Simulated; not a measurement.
The numbers below are computed, except where a source is named.
Mo3+, 39 electrons, occupied as [Kr] 4d3. Code: a radial shooting solver on a logarithmic mesh with Libxc functionals. Model: non-relativistic Kohn-Sham, revTPSS, spin-polarised, spherical densities, point nucleus; open shells are filled with parallel spins first (spin-orbit coupling, left out, can overturn this in heavy ions); meta-GGA in the generalised Kohn-Sham scheme; relativity is left out, which matters for an element this heavy.

Local quantities along the radius. ELF = 1/(1 + alpha^2) is the electron localisation function; alpha = (tau - tau_W)/tau_unif compares the Pauli kinetic energy density with that of the uniform gas (summed over spins); 4 pi r^2 rho is in e/bohr; s = |grad rho|/(2 (3 pi^2)^(1/3) rho^(4/3)) is the reduced gradient.

r (bohr)    ELF    alpha  4 pi r^2 rho       s
0.003055  1.000  0.02215         4.690  0.3967
0.004009  0.999  0.02468         7.458  0.4073
0.005221  0.999  0.02833         11.42  0.4209
0.006798  0.999  0.03392         16.97  0.4392
0.008923  0.998  0.04325         24.48  0.4647
0.01162   0.997  0.05888         33.16  0.4983
0.01525   0.992  0.08908         42.32  0.5450
0.01986   0.978   0.1494         49.31  0.6048
0.02607   0.922   0.2901         52.11  0.6779
0.03394   0.730   0.6079         49.78  0.7318
0.04455   0.408    1.204         45.29  0.6773
0.05801   0.308    1.499         45.20  0.4558
0.07614   0.493    1.014         53.39  0.2887
0.09915   0.723   0.6188         63.29  0.3283
0.1301    0.746   0.5829         62.48  0.4703
0.1695    0.489    1.022         49.57  0.5685
0.2207    0.288    1.571         41.06  0.3749
0.2896    0.547   0.9103         46.62  0.2133
0.3771    0.769   0.5488         48.68  0.3595
0.495     0.698   0.6571         33.08  0.6369
0.6446    0.266    1.662         15.95  0.8121
0.8461    0.296    1.542         11.11  0.3532
1.102     0.759   0.5635         11.18  0.4073
1.446     0.753   0.5732         7.538  0.7475
1.883     0.479    1.043         3.145   1.283
2.472     0.143    2.449        0.8093   2.321
3.218     0.023    6.465        0.1431   4.579
4.224     0.002    24.55       0.01366   11.77
5.501     0.000    165.9     0.0005765   41.11

On this mesh the ELF has minima near r = 0.058, 0.22, 0.74 bohr, which separate the shells, and maxima near 0.11 (0.77), 0.43 (0.77), 1.3 (0.80).

Cost: the run behind this needed 0.21 s (wall time) on one thread (processor not recorded).
